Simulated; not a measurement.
Reactions of `C[SiH](Cl)Cl`.

Computed with an electronic-structure code on PBE0-D4/def2-TZVP structures; ΔE is electronic, products minus reactants. CCSD(T)/CBS is the MP2 limit (def2-TZVPP, def2-QZVPP) plus CCSD(T) − MP2 in def2-TZVPP, frozen cores. This one scheme is used for every species, atoms too. Functionals use def2-TZVPP. No spin–orbit coupling; open shells (•) take unrestricted orbitals. Spin–orbit coupling would lower the free atoms: a little for C, Cl, Si. For Ge outer-core shells are correlated without core-valence functions, so the limit isn't a true one: a few kJ/mol of doubt a bond, and 10 to 20 or more in all where bonds break to atoms. Scalar relativity is left out up to krypton. One conformer a species, not always the lowest.

```
                                                                             reaction  r2SCAN-D4 (kJ/mol)  ωB97X-V (kJ/mol)  CCSD(T)/CBS(def2) (kJ/mol)
              `C[SiH](Cl)Cl` + `C[N](C)[Ge][Cl]` → `C[Si](Cl)(Cl)Cl` + `C[N](C)[GeH]`                  37                36                          35
                       `C[SiH](Cl)Cl` + `O[SiH](F)S` → `O[SiH](F)[SiH](Cl)Cl` + CH₃SH                 151               146                         150
                          `C[SiH](Cl)Cl` + `[CH3][ZnH]` → `C[Si](C)(Cl)Cl` + `[ZnH2]`                 -28               -28                         -23
                                                     `C[SiH](Cl)Cl` → `[SiH3]C(Cl)Cl`                 361               353                         355
`C[SiH](Cl)Cl` + `Cl[SiH2][NH][GeH2][Cl]` → `[Cl][GeH2][NH][SiH](Cl)Cl` + `C[SiH2]Cl`                   2                 2                           2
                                             `C[SiH](Cl)Cl` → C• + 2 Cl• + 4 H• + Si•                2791              2790                        2781
                                         `C[SiH](Cl)Cl` + `BN` → `BN[SiH](C)Cl` + HCl                  55                51                          48
                                     `C[SiH](Cl)Cl` + `OC=S` → `C[SiH](Cl)OC=S` + HCl                  11                 8                           5
                                         `C[SiH](Cl)Cl` + HCl → `Cl[SiH](Cl)Cl` + CH₄                 -92               -88                         -88
                                                     `C[SiH](Cl)Cl` → `C[Si]Cl` + HCl                 311               306                         295
```

Largest T1 diagnostic: 0.018, for `OC=S`.

Wall-clock times of runs on species here (2 to 12 atoms): PBE0-D4/def2-TZVPP single point (22 runs), 0.2 to 12 s each on 2 to 4 threads, plus one NVIDIA H100 GPU for 2 of the runs; wB97X-V/def2-TZVPP single point (22 runs), 0.6 to 22 s each on 2 to 4 threads, plus one NVIDIA H100 GPU for 2 of the runs; MP2/def2-QZVPP single point (14 runs), 4.3 to 67 s each on 2 to 4 threads, plus one NVIDIA H100 GPU for 2 of the runs; PBE0-D4/def2-TZVP vibrational analysis (17 runs), 1.5 s to 8.3 min each on 2 to 4 threads. They ran on various AMD EPYC, Arm Neoverse and Intel Xeon processors (where recorded). Some hosts and some GPUs were shared, so the times are rough. The program was a development build.
